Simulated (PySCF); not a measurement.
# Distorted geometries of ThO2(CO)4

ThO2(CO)4 (singlet). PySCF 2.14.0, RKS PBE0, Th Stuttgart RSC 1997 with ECP60, O def2-SVP, C def2-SVP; non-relativistic Hamiltonian with scalar-relativistic core potentials where named; density fitting; no spin-orbit coupling. Relaxed geometry:

```xyz
11

Th    0.1254   -0.0998    0.0000
O    -0.5439    0.5648    1.6797
O    -0.5439    0.5648   -1.6797
C     3.0975    0.3795    0.0000
O     4.1842    0.6687    0.0000
C     0.6362    2.6979    0.0000
O     0.4113    3.8015    0.0000
C    -2.6696   -0.6315    0.0000
O    -3.7767   -0.4242    0.0000
C    -0.3819   -3.0620    0.0000
O    -0.7049   -4.1391    0.0000
```

Order these distorted geometries by energy above the relaxed one, lowest first.
A.
```xyz
11

Th    0.3164   -0.0046    0.1152
O    -0.7580    0.6092    1.7067
O    -0.8122    0.5174   -1.7823
C     3.1634    0.7443    0.0260
O     4.2993    0.5702   -0.1510
C     0.7366    2.7745   -0.2294
O     0.2853    4.0690   -0.1228
C    -2.5463   -0.8451    0.0923
O    -3.7070   -0.4940    0.2744
C    -0.2741   -3.2769   -0.1063
O    -0.8699   -4.3435    0.1773
```
B.
```xyz
11

Th    0.0919   -0.1118   -0.0596
O    -0.4773    0.5069    1.7541
O    -0.5627    0.5281   -1.7588
C     3.1851    0.4762    0.0090
O     4.2004    0.6758    0.0553
C     0.6560    2.7171    0.0268
O     0.4088    3.7916    0.1033
C    -2.7386   -0.6266   -0.0050
O    -3.7374   -0.4639   -0.0428
C    -0.4153   -3.0125   -0.1145
O    -0.7772   -4.1603    0.0323
```
C.
```xyz
11

Th    0.1022   -0.0457    0.0872
O    -0.4696    0.5744    1.7455
O    -0.4636    0.5201   -1.5909
C     2.9751    0.3937   -0.0048
O     4.3010    0.5908   -0.0581
C     0.6153    2.6186   -0.1238
O     0.4263    3.7862   -0.0435
C    -2.7815   -0.6051   -0.1249
O    -3.8313   -0.4183   -0.0654
C    -0.3946   -3.1107   -0.0696
O    -0.6457   -3.9835    0.2484
```

B (2.32 eV), C (5.29 eV), A (5.63 eV).

Which forces (eV/Å) act in the one that lies 2.32 eV up?


```
Th   -0.53   0.80   1.45
O     0.54  -0.55  -1.86
O     0.11  -0.07   0.39
C   -16.02  -3.29  -0.74
O    15.87   3.19   0.73
C     0.54  -2.94  -0.19
O    -0.61   2.89   0.20
C    22.16  -3.61   0.77
O   -22.06   3.59  -0.79
C    -2.57  -8.10   1.15
O     2.57   8.10  -1.11
```
Forces carry noise of the integration grid, about 0.01 to 0.03 eV/Å.

No frequency check is given that shows the relaxed geometry to be a minimum, and it was reached by following one of several unstable modes of a saddle point.

Run times: 4 timed runs behind this (inputs of 11 atoms) took 32 s to 21 min of wall time each, on 4 threads of Arm Neoverse N1. The hosts were shared with other jobs.
